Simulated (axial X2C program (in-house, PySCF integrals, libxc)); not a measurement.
# Spin–orbit effects down a group: molecules with H, PBE0

All values come from calculations with an axial X2C code built on PySCF integrals, spin-free (one-electron X2C) or two-component (2c: spin–orbit coupling with atomic mean-field Coulomb and Gaunt terms, which also bring small scalar terms), in Dyall basis sets with cores contracted in-house; open shells are unrestricted.

Basis sets: H dyall-v3z, Hf dyall-cv3z, Rf dyall-cv3z, Ti dyall-cv3z, Zr dyall-cv3z.

```
molecule   spin-free state  Re (Å)  ωe (cm⁻¹)  De (eV)  2c state  Re 2c (Å)  ωe 2c (cm⁻¹)  De 2c (eV)
     TiH  M_S = 3/2, Λ = 3   1.753     1590.6     2.53   Ω = 3/2      1.753        1590.0         n/a
     ZrH  M_S = 3/2, Λ = 0   1.868     1607.5     2.76   Ω = 3/2      1.856        1596.6         n/a
     HfH                 ?       ?          ?        ?         ?          ?             ?           ?
     RfH  M_S = 1/2, Λ = 2   1.894     1588.2     2.73   Ω = 3/2      1.877        1611.3        2.78
```

(1) Estimate the 2c Re and ωe of HfH as the mean of its neighbours in the table.

Each entry is the lowest single determinant of a limited PBE0 search at one distance. De goes to single-determinant-based atoms at the same level (for ions the charge split of lowest energy) and is withheld (n/a) where an atom does not fit its ground term or J level. Main or longest-lived isotopes. One determinant is a doubtful description, or other states lie close, for TiH, ZrH, HfH, RfH; these need not be ground states, and all values refer to the states named. With several unpaired electrons the Ω given is that of one determinant, not necessarily of the lowest component. The functionals have no current term, which raises determinants with orbital currents. The lowest determinant changes configuration between the Hamiltonians for ZrH, so two states are compared there.

Answers

(1) Re ≈ 1.867 Å, ωe ≈ 1603.9 cm⁻¹. The PBE0 runs give the row below, so the estimate misses by 0.048 Å and -86.3 cm⁻¹.

```json
{"molecule": "HfH", "spin-free state": "M_S = 1/2, Λ = 2", "Re (Å)": "1.820", "ωe (cm⁻¹)": "1692.5", "De (eV)": "2.64", "2c state": "Ω = 3/2", "Re 2c (Å)": "1.819", "ωe 2c (cm⁻¹)": "1690.2", "De 2c (eV)": "n/a"}
```

Run times: 8 timed runs behind this (inputs of 2 atoms) took 3.8 to 21 s of wall time each (median 8.6 s), on one thread of various AMD EPYC, Arm Neoverse and Intel Xeon processors (where recorded). Some hosts were shared with other jobs.
